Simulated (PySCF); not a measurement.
# 15N chemical shifts

- PBE0/pcSseg-1 with gauge-including orbitals
- structure optimised with GFN2-xTB
- program: PySCF
- no solvent model, averaged over atoms made equivalent by symmetry, fast rotation or ring inversion, non-relativistic Hamiltonian, one conformer

Shieldings were converted by a linear fit to measured shifts: 15N (scatter 6.3 ppm rms vs CH3NO2, solution or neat liquid). A few per cent of atoms miss by over 2 rms, more outside the fitted compound classes.

Question: Give the 15N shifts of `NC(=O)[SiH2][SiH3]`, `C=NC(=C)F`, `C=N/C=C/F`.

Answer: 
```tsv
compound	environment	δ (ppm)
NC(=O)[SiH2][SiH3]	amide-type nitrogen	-272.5
C=NC(=C)F	imine nitrogen	-50.4
C=N/C=C/F	imine nitrogen	-39.7
```

Question: Order these by 15N shift, lowest first.
A. NCc1cccc(Cl)c1
B. NC(=O)[SiH2][SiH3]
C. CC/C=C\C(Cl)=C\C#N
D. C=NC(=C)F

Answer: A (-337.8 ppm, amine nitrogen), B (-272.5 ppm, amide-type nitrogen), C (-85.4 ppm, nitrile nitrogen), D (-50.4 ppm, imine nitrogen).

Cost: 7 timed runs behind this (PBE0/pcSseg-1 NMR shielding; inputs of 9 to 17 atoms) took 5.4 to 33 s of wall time each (median 17 s), on one thread of various Arm Neoverse and Intel Xeon processors (where recorded). Some hosts were shared with other jobs, which can slow a run.
